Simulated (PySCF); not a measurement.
Someone meant to run HF/6-311G** (PySCF) on methylamine (CH$_{5}$N), singlet, at a GFN2-xTB geometry.

Here is a job for PySCF.
```python
from pyscf import gto, scf

mol = gto.Mole()
mol.atom = '''
C     0.06015742    0.70059241   -0.00131411
C     0.06015742    0.70059241   -0.00131411
N     0.03966195   -0.75172453    0.00299697
H    -0.93451955    1.16943137   -0.01795391
H    -0.46398692   -1.09295311    0.81518120
H    -0.43905591   -1.09816464   -0.82195807
H     0.58603787    1.04291425    0.88931393
H     0.61294631    1.03728935   -0.87767727
'''
mol.basis = '6-311g**'
mol.charge = 0
mol.spin = 0
mol.verbose = 5
mol.build()

mf = scf.RHF(mol)
mf.kernel()
```

It wrote (shortened):

```
                                63.6916           0.248937
                                18.8282           0.60246
                                2.72023           0.256202
[INPUT] 0    0    [3    /1   ]  30.6331           0.111906
                                7.02614           0.921666
                                2.11205           -0.00256919
[INPUT] 0    0    [1    /1   ]  0.684009             1
[INPUT] 0    0    [1    /1   ]  0.200878             1
[INPUT] 1    0    [3    /1   ]  30.6331           0.0383119
                                7.02614           0.237403
                                2.11205           0.817592
[INPUT] 1    0    [1    /1   ]  0.684009             1
[INPUT] 1    0    [1    /1   ]  0.200878             1
[INPUT] 2    0    [1    /1   ]  0.913                1
[INPUT] C
[INPUT] 0    0    [6    /1   ]  4563.24           0.00196665
                                682.024           0.0152306
                                154.973           0.0761269
                                44.4553           0.260801
                                13.029            0.616462
                                1.82773           0.221006
[INPUT] 0    0    [3    /1   ]  20.9642           0.11466
                                4.80331           0.919999
                                1.45933           -0.00303068
[INPUT] 0    0    [1    /1   ]  0.483456             1
[INPUT] 0    0    [1    /1   ]  0.145585             1
[INPUT] 1    0    [3    /1   ]  20.9642           0.0402487
                                4.80331           0.237594
                                1.45933           0.815854
[INPUT] 1    0    [1    /1   ]  0.483456             1
[INPUT] 1    0    [1    /1   ]  0.145585             1
[INPUT] 2    0    [1    /1   ]  0.626                1

WARN: Atoms [0 1] have the same coordinates

WARN: Atoms [1 0] have the same coordinates

Traceback (most recent call last):
  File "input.py", line 18, in <module>
  File "site-packages/pyscf/gto/mole.py", line 2624, in build
  File "site-packages/pyscf/gto/mole.py", line 2854, in dump_input
  File "site-packages/pyscf/gto/mole.py", line 2440, in enuc
  File "site-packages/pyscf/gto/mole.py", line 1545, in classical_coulomb_energy
RuntimeError: Ill geometry
```

Q: Find the mistake and give the fix.

A: The line of atom 1 was pasted twice. The program stops before any SCF cycle: `RuntimeError: Ill geometry`. Mend: delete the second copy.
```diff
 mol.atom = '''
-C     0.06015742    0.70059241   -0.00131411
-C     0.06015742    0.70059241   -0.00131411
-N     0.03966195   -0.75172453    0.00299697
-H    -0.93451955    1.16943137   -0.01795391
-H    -0.46398692   -1.09295311    0.81518120
-H    -0.43905591   -1.09816464   -0.82195807
-H     0.58603787    1.04291425    0.88931393
-H     0.61294631    1.03728935   -0.87767727
+    C     0.060157    0.700592   -0.001314
+    N     0.039662   -0.751725    0.002997
+    H    -0.934520    1.169431   -0.017954
+    H    -0.463987   -1.092953    0.815181
+    H    -0.439056   -1.098165   -0.821958
+    H     0.586038    1.042914    0.889314
+    H     0.612946    1.037289   -0.877677
 '''
```
The mended run converges to -95.24195 Eh.
